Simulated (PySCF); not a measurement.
SiFCl3, SMILES F[Si](Cl)(Cl)Cl. Atoms are numbered in the order given.

```xyz
5

F      0.0000     0.0000     1.8522
Si     0.0000     0.0000     0.2454
Cl     1.6756     0.9674    -0.3942
Cl    -1.6756     0.9674    -0.3942
Cl     0.0000    -1.9348    -0.3942
```
Charge 0, spin multiplicity 1.

Coordinates come from a B3LYP-D3(BJ)/def2-SVP optimisation.

Level of theory: ωB97X/def2-TZVP (PySCF).

ESP charges are fitted to the potential on shells at 1.4 to 2.0 van der Waals radii. Atomic charges (e):

| atom | ESP fit | meta-Löwdin | IAO | Mulliken | Löwdin |
|---|---|---|---|---|---|
| F1 | -0.07 | -0.48 | -0.52 | -0.27 | 0.02 |
| Si2 | 0.04 | 1.23 | 1.36 | 0.74 | -0.88 |
| Cl3 | 0.01 | -0.25 | -0.28 | -0.15 | 0.29 |
| Cl4 | 0.01 | -0.25 | -0.28 | -0.15 | 0.29 |
| Cl5 | 0.01 | -0.25 | -0.28 | -0.15 | 0.29 |

Problem. Give the Mayer and Wiberg (Löwdin basis) orders of the bonds. (The exact figures need the calculation; the answer reports its results.)

Solution. 
```csv
bond,Mayer,Wiberg
F1–Si2,1.15,1.74
Si2–Cl3,1.25,1.88
Si2–Cl4,1.25,1.88
Si2–Cl5,1.25,1.88
```
